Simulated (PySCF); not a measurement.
SCF from a fresh guess for singlet ThH₃⁺, at the PBE0 minimum. PySCF input:

```python
from pyscf import gto, scf, dft
mol = gto.M(atom='''
Th    -0.000000    -0.000000    -0.010711
H      1.801805    -0.000016     0.822025
H     -0.900888     1.560417     0.822026
H     -0.900917    -1.560400     0.822026''',
    basis={'Th': 'Stuttgart RSC 1997', 'H': 'def2-TZVP'},
    ecp={'Th': 'Stuttgart RSC 1997'},
    charge=1, spin=0)
mf = dft.RKS(mol, xc='PBE0')
mf.grids.atom_grid = (50, 194)
mf.grids.prune = None
aux = {'Th': 'AutoAux', 'H': 'def2-universal-JKFIT'}  # AutoAux: made from the orbital basis by basis_set_exchange (get_aux=1)
mf = mf.density_fit(auxbasis=aux)
mf.conv_tol = 1e-08
mf.diis_space = 10
mf.max_cycle = 60
mf.verbose = 4
# dm0: spherical densities of the free atoms in this basis, scaled to the electron count
mf.diis, mf.max_cycle = scf.ADIIS(), 15
mf.kernel(dm0)
mf.diis, mf.max_cycle = True, 60
mf.kernel(mf.make_rdm1())
```

Excerpt of the output (cycles and frontier levels):

```
init E= -405.293641575934
  HOMO = -0.690265724596485  LUMO = -0.673239877257735  gap/eV = 0.46330
cycle= 1 E= -405.576523853283  delta_E= -0.283  |g|= 4.35  |ddm|= 17.7
  HOMO = -0.179630020375349  LUMO = -0.0993801747054448  gap/eV = 2.18371
cycle= 2 E= -403.957476235924  delta_E= 1.62  |g|= 5.36  |ddm|= 19.6
  HOMO = -0.469280945439403  LUMO = -0.247477859922634  gap/eV = 6.03557
cycle= 3 E= -408.864677192856  delta_E= -4.91  |g|= 1.04  |ddm|= 7.84
  HOMO = -0.514552684134404  LUMO = -0.419119747989773  gap/eV = 2.59686
cycle= 4 E= -408.84249356295  delta_E= 0.0222  |g|= 1.03  |ddm|= 5.73
  HOMO = -0.480959144443439  LUMO = -0.277203627613512  gap/eV = 5.54447
cycle= 5 E= -409.065182071133  delta_E= -0.223  |g|= 0.062  |ddm|= 4.55
  HOMO = -0.492608663453529  LUMO = -0.29183517379073  gap/eV = 5.46332
cycle= 6 E= -409.065641843097  delta_E= -0.00046  |g|= 0.059  |ddm|= 0.415
  HOMO = -0.490226458597883  LUMO = -0.282902107372749  gap/eV = 5.64158
... 10 lines left out ...
cycle= 12 E= -409.066306105027  delta_E= -2.37e-06  |g|= 0.000497  |ddm|= 0.00491
  HOMO = -0.490894856853054  LUMO = -0.286136591012759  gap/eV = 5.57176
cycle= 13 E= -409.066306088258  delta_E= 1.68e-08  |g|= 0.000638  |ddm|= 0.0015
  HOMO = -0.490907758274277  LUMO = -0.286126542008918  gap/eV = 5.57238
cycle= 14 E= -409.066306132561  delta_E= -4.43e-08  |g|= 6.54e-05  |ddm|= 0.000692
  HOMO = -0.490911640287095  LUMO = -0.286125299345681  gap/eV = 5.57252
cycle= 15 E= -409.066306132314  delta_E= 2.47e-10  |g|= 8.23e-05  |ddm|= 0.000192
  HOMO = -0.490907150781399  LUMO = -0.286127910157995  gap/eV = 5.57233
Extra cycle  E= -409.066306131834  delta_E= 4.8e-10  |g|= 0.000106  |ddm|= 0.000249
converged SCF energy = -409.066306131834
init E= -409.066306131834
  HOMO = -0.490912808663977  LUMO = -0.286124215739089  gap/eV = 5.57258
cycle= 1 E= -409.06630613104  delta_E= 7.95e-10  |g|= 0.000136  |ddm|= 0.000303
  HOMO = -0.490905787096545  LUMO = -0.286129554997888  gap/eV = 5.57225
cycle= 2 E= -409.066306129707  delta_E= 1.33e-09  |g|= 0.000174  |ddm|= 0.000379
  HOMO = -0.490909627939941  LUMO = -0.286126294428834  gap/eV = 5.57244
cycle= 3 E= -409.066306133054  delta_E= -3.35e-09  |g|= 1.26e-06  |ddm|= 0.000209
  HOMO = -0.490909745852655  LUMO = -0.286126581274272  gap/eV = 5.57243
Extra cycle  E= -409.066306133055  delta_E= -1.02e-12  |g|= 1.36e-06  |ddm|= 1.31e-05
converged SCF energy = -409.066306133055
```

No lower solution of this spin was found by a stability analysis within the restricted form, which does not test spin polarisation.

Stability towards spin polarisation was not tested. Spin–orbit coupling, left out here, can matter for elements this heavy.

The search for the lowest solution, with the stability check, took 14 s on 2 threads of a shared Arm Neoverse N1 host, with 105 basis functions; the process peaked at 0.45 GiB. Launch command: `OMP_NUM_THREADS=2 python axn.py task.json out`.
